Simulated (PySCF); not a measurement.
From results back to the method.

Species: Ga(TeMe2)H3, C2H9GaTe.
SMILES: `[H][Ga]([H])([H])<-[Te](C)C`

The closed-shell ground state was solved 3 times with PySCF (density fitting, gas phase), always in the pcSseg-1 (pcSseg-2 on Ga, def2-TZVP on Te) basis (192 functions), with these functionals: B3LYP, PBE and PBE0. Isolated species at its PBE0-D3(BJ)/def2-SVP geometry, gas phase. Atoms past krypton carry effective core potentials; spin–orbit coupling is left out.

| row | total energy (Eh) | HOMO (eV) | LUMO (eV) | dipole (D) |
| --- | --- | --- | --- | --- |
| P | -2274.1650 | -7.07 | -1.04 | 4.41 |
| Q | -2274.0966 | -6.05 | -1.88 | 4.40 |
| R | -2274.6695 | -6.86 | -1.27 | 4.39 |

Which functional belongs to which row?

P = PBE0, Q = PBE, R = B3LYP. By rising HOMO–LUMO gap: PBE (GGA) 4.17 eV; B3LYP (global hybrid, 20 % exact exchange) 5.59 eV; PBE0 (global hybrid, 25 % exact exchange) 6.03 eV. Total energies of different functionals aren't bounds to one another; each is stationary for its own functional.

Cost: 3 timed runs behind this (inputs of 13 atoms) took 64 s to 1.9 min of wall time each, on one thread of Intel Xeon at 2.5 GHz. The hosts were shared with other jobs, which can slow a run.
